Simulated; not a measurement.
Program: an electronic-structure code. Geometries: PBE0-D4/def2-TZVP. ΔE: electronic, gas phase. CCSD(T)/CBS adds triple-zeta CCSD(T) − MP2 to the extrapolated MP2 energy (def2 sets, frozen cores). This one scheme is used for every species. DFT in def2-TZVPP. One conformer a species, not always the lowest.

Consider the formal exchange of groups at the Si–N bond: `N[SiH2]C[SiH3]` + `[AlH3]` → `[AlH2][SiH2]C[SiH3]` + NH₃.

`N[SiH2]C[SiH3]`:

```xyz
13

N     2.252    1.020    0.292
Si    0.566    0.951   -0.053
C    -0.069   -0.785    0.201
Si   -1.842   -1.056   -0.331
H     2.800    1.772   -0.095
H     2.591    0.773    1.208
H     0.418    1.375   -1.471
H    -0.283    1.859    0.778
H     0.577   -1.479   -0.347
H     0.011   -1.040    1.265
H    -1.989   -0.803   -1.790
H    -2.756   -0.134    0.397
H    -2.276   -2.452   -0.054
```

`[AlH3]`:

Cartesian coordinates in Å:
```
Al 0.000 0.000 0.000
H -0.065 -1.541 0.369
H -0.252 1.094 1.119
H 0.317 0.447 -1.488
```

`[AlH2][SiH2]C[SiH3]`:

```xyz
13

Al    1.100   -1.637   -0.395
Si    1.044    0.342    1.075
C    -0.232    1.382    0.109
Si   -1.456    0.139   -0.514
H     0.609   -3.078    0.062
H     1.824   -1.452   -1.803
H     0.491    0.108    2.441
H     2.309    1.116    1.244
H     0.269    1.845   -0.748
H    -0.700    2.173    0.700
H    -2.213   -0.514    0.582
H    -2.386    0.572   -1.589
H    -0.659   -0.997   -1.162
```

NH₃:

Cartesian coordinates in Å:
```
N 0.124 0.202 0.152
H 0.586 0.066 -0.739
H 0.135 -0.689 0.632
H -0.845 0.421 -0.046
```

```tsv
level	ΔE (kcal/mol)
r2SCAN-D4	6.2
B2PLYP	10.8
SCS-MP2/def2-TZVPP	11.8
MP2/def2-QZVPP	10.3
```

Question: What does CCSD(T)/CBS give? (An estimate is asked.)

Answer: Computed: +8.2 kcal/mol. The listed levels differ from it by -2.0, 2.6, 3.6, 2.1 kcal/mol.

Largest T1 diagnostic among the species: 0.012.

The D4 term adds −1.6 kcal/mol with B3LYP and −0.9 kcal/mol with PBE0; it sums over pairs of atoms, weighted by their polarisabilities, and B3LYP, whose exchange is more repulsive, gets the larger term. From PBE to PBE0 (25 % exact exchange), in def2-TZVPP and without D4, ΔE moves by +1.8 kcal/mol. In def2-TZVPP, CCSD(T) changes the Hartree–Fock value by −9.4 kcal/mol (the triples alone add −1.4 kcal/mol) and MP2 changes it by −7.5 kcal/mol.

CCSD(T)/CBS has its own doubt, a few kJ/mol and more with outer-core shells, so smaller differences from it don't rank the levels.

B3LYP here is the variant with VWN-RPA as its local correlation; programs differ in this.

Wall times of runs on species here (4 to 13 atoms): PBE0-D4/def2-TZVPP single point (4 runs), 0.35 to 3.8 s each on 2 to 4 threads; r2SCAN-D4/def2-TZVPP single point (4 runs), 0.85 to 6.5 s each on 2 to 4 threads; CCSD(T)/def2-QZVPP single point (2 runs), 4.9 to 10 s each on 2 threads; PBE0-D4/def2-TZVP relaxation (4 runs), 1.1 to 44 s each on 2 to 4 threads; MP2/def2-QZVPP single point (2 runs), 21 to 29 s each on 4 threads; CCSD(T)/def2-TZVPP single point (4 runs), 0.85 s to 2.3 min each on 2 to 4 threads. They ran on various AMD EPYC and Arm Neoverse processors (where recorded). Some hosts were shared, so the times are rough. The program was a development build.
